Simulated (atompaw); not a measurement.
Pseudopotential generation for promethium (Pm): PAW (atompaw), LDA (PW92), scalar-relativistic.

atompaw 4.2.0.5 input, output lines left out:

```
Pm 61
LDA-PW scalarrelativistic loggrid 2001 logderivrange -6 5 276
6 6 5 4 0 0
6 0 0
6 1 0
5 2 0
4 3 5
0 0 0
c
c
c
c
v
v
c
c
c
v
v
c
c
v
v
3
3.00 2.25 2.00 2.05
n
n
y
-0.6
n
y
-0.2
n
custom polynom gramschmidtortho sinc
4 1 troulliermartins
2.65
3.00
2.30
3.00
3.00
3.00
1.30
1.30
```

All-electron outer shells of the reference configuration (LDA (PW92), scalar-relativistic, ld1.x):

| shell | level (eV) | outermost node (bohr) | outermost maximum (bohr) |
| --- | --- | --- | --- |
| 4p | -249.28 | 0.31 | 0.58 |
| 4d | -135.77 | 0.29 | 0.60 |
| 5s | -55.27 | 0.70 | 1.29 |
| 5p | -35.95 | 0.75 | 1.46 |
| 4f | -15.48 | – | 0.64 |
| 5d | -13.75 | 0.86 | 2.07 |
| 6s | -13.60 | 1.71 | 3.24 |
| 6p | -9.59 | 2.01 | 3.91 |

What the tests gave:

```
Cutoffs needed                                           : 110 Ry and 180 Ry (the cutoffs (Ry, on a coarse ladder) from which the occupation-weighted sum of valence levels, in a spherical-Bessel basis at the reference potential, stays within 10 and 1 mRy of its value at 400 Ry)
Ghost test                                               : no extra level below or beside the all-electron valence levels (s, p, d, f tested) (spherical-Bessel basis up to 400 Ry, 20 bohr box)
Lowest eigenvalue of the overlap operator                : 0.62 (s channel)
Overlap eigenvalues printed by atompaw (projector basis) : 0.0735, 0.572, 0.711, 1.49, 22, 45.7, 232, 423
Share of each valence orbital outside the PAW sphere     : 5s 1 %, 6s 68 %, 5p 3 %, 6p 86 %, 5d 28 %, 4f 1 %
```

Generation and tests took about 8.2 s on one core of a shared server CPU.
